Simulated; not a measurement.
No I, configuration [Rn] 5f14 7s1 6f1 (not the ground configuration). Calculated with a radial shooting solver on a logarithmic mesh with Libxc functionals: scalar-relativistic Kohn-Sham, PBE, spin-polarised, spherical densities, point nucleus; open shells are filled with parallel spins first (spin-orbit coupling, left out, can overturn this in heavy ions). Some entries of the table are withheld. Estimate them.

orbital  occ.  eigenvalue (eV)  <1/r> (bohr^-1)  <r> (bohr)
1s up       1        -150480.5            151.4     0.01157
1s down     1        -150480.5            151.4     0.01157
2s up       1        -29320.00            35.68     0.04856
2s down     1        -29320.00            35.68     0.04856
2p up       3        -23258.37            27.63     0.04692
2p down     3        -23258.36            27.63     0.04692
3s down     1        -7636.965            12.96      0.1258
3s up       1        -7636.965            12.96      0.1258
3p down     3        -5995.407            10.75      0.1329
3p up       3        -5995.406            10.75      0.1329
3d down     5        -4811.915            9.832      0.1216
3d up       5        -4811.915            9.832      0.1216
4s up       1        -2058.188            5.674      0.2698
4s down     1        -2058.185            5.674      0.2698
4p up       3        -1525.471            4.814      0.2959
4p down     3        -1525.467            4.814      0.2959
4d up       5        -1074.370            4.337      0.3057
4d down     5        -1074.365            4.337      0.3057
4f up       7        -624.0666            3.996      0.2945
4f down     7        -624.0635            3.996      0.2945
5s down     1        -478.9880            2.636      0.5447
5s up       1        -478.9852            2.636      0.5447
5p down     3        -307.4934            2.217      0.6213
5p up       3        -307.4890            2.217      0.6213
5d up       5        -151.6701            1.864      0.7161
5d down     5        -151.6696            1.864      0.7161
6s up       1         -69.2490            1.106       1.204
6s down     1         -69.2062            1.107       1.203
6p up       3         -30.8822           0.8260       1.564
6p down     3         -30.7148           0.8296       1.557
5f up       7         -10.9841            1.279       1.057
5f down     7         -10.9317            1.283       1.051
7s up       1          -8.3173           0.3656       3.402
7s down     0          -7.4661           0.3714       3.350
6d up       0          -4.4488              (1)       3.092
6d down     0          -3.7371              (2)       2.970
7p up       0          -3.6507           0.2491         (3)
6f up       1          -0.4732          0.06738       16.37

Answer. 
(1) 6d up <1/r> (bohr^-1): 0.4178
(2) 6d down <1/r> (bohr^-1): 0.4337
(3) 7p up <r> (bohr): 4.966

Cost: the calculation behind this took 0.52 s (wall time) on one thread (processor not recorded).
